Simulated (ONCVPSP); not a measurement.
Scattering properties, ONCV potential for hafnium

ONCVPSP 4.0.1 input, shortened (lines: element, Z, core and valence counts, functional; n l f; lmax; l rc ep ncon nbas qcut; lloc lpopt rc5 dvloc0; l nproj debl; icmod fcfact rcfact), PBE, scalar-relativistic:

```
  Hf 72.00   10    3        4      upf
    1    0    2.00
    2    0    2.00
    2    1    6.00
    3    0    2.00
    3    1    6.00
    3    2   10.00
    4    0    2.00
    4    1    6.00
    4    2   10.00
    4    3   14.00
    5    0    2.00
    5    1    6.00
    5    2    1.00
    2
    0    1.20    0.00    3    6    6.30
    1    2.20    0.00    3    6    6.20
    2    1.95    0.00    4    8    5.50
    4    5    1.20    0.00
    0    1    1.70
    1    2    3.20
    2    1    2.40
    3    4.00    1.60
```

In the p channel the program set the typed energies aside and used -2.297, 0.050 Ha.

The phase is arctan(r·R′/R) of the radial function R(r), unwrapped; energies in Ha, scanned from -5 to 5 Ha. A pole is an energy at which the radial function vanishes at the test radius. The pseudo phase is shifted by a multiple of π to meet the all-electron one at the reference energy, and phase errors are pseudo minus all-electron; the curves can meet again beyond the range given. Levels narrower than the energy grid can be missing from the lists of poles.

**Question.** For each channel, where are the poles, and over which energies does the pseudopotential scatter like the atom?

**Answer.**

```json
{"channel": "s", "radius (bohr)": "1.22", "reference energy (Ha)": "-3.46", "poles, all-electron": "0.61", "poles, pseudo": "-1.25, 1.43", "unbroken range about the reference energy with phases within 0.05 rad": "below -1.5", "phase error 1 Ha above the reference energy (rad)": "-0.007"}
{"channel": "p", "radius (bohr)": "2.24", "reference energy (Ha)": "-2.30", "poles, all-electron": "-2.09, 2.81", "poles, pseudo": "-2.09, 2.71", "unbroken range about the reference energy with phases within 0.05 rad": "below 3.9", "phase error 1 Ha above the reference energy (rad)": "-0.000"}
{"channel": "d", "radius (bohr)": "1.98", "reference energy (Ha)": "-1.00", "poles, all-electron": "0.16", "poles, pseudo": "0.14", "unbroken range about the reference energy with phases within 0.05 rad": "below 1.4", "phase error 1 Ha above the reference energy (rad)": "-0.003"}
```

Note: ghosts flagged at negative energy: s at -30.1 eV; no localised positive-energy state flagged. A true bound ghost makes a file unfit for plane-wave use.

Phases in the p channel:

| E (Ha) | all-electron | pseudo |
| --- | --- | --- |
| -4.96 | 1.360 | 1.360 |
| -4.48 | 1.336 | 1.336 |
| -4.00 | 1.302 | 1.302 |
| -3.52 | 1.244 | 1.244 |
| -3.04 | 1.104 | 1.103 |
| -2.56 | -0.045 | -0.046 |
| -2.08 | -1.579 | -1.579 |
| -1.60 | -1.782 | -1.782 |
| -1.12 | -1.944 | -1.944 |
| -0.64 | -2.239 | -2.240 |
| -0.16 | -3.087 | -3.088 |
| 0.32 | -4.060 | -4.060 |
| 0.80 | -4.394 | -4.395 |
| 1.28 | -4.533 | -4.535 |
| 1.76 | -4.611 | -4.614 |
| 2.24 | -4.664 | -4.668 |
| 2.72 | -4.705 | -4.713 |
| 3.20 | -4.742 | -4.757 |
| 3.68 | -4.780 | -4.812 |
| 4.16 | -4.826 | -4.912 |
| 4.64 | -4.891 | -5.359 |

Timing: the ONCVPSP run behind this needed 3.5 s on one thread (processor not recorded).
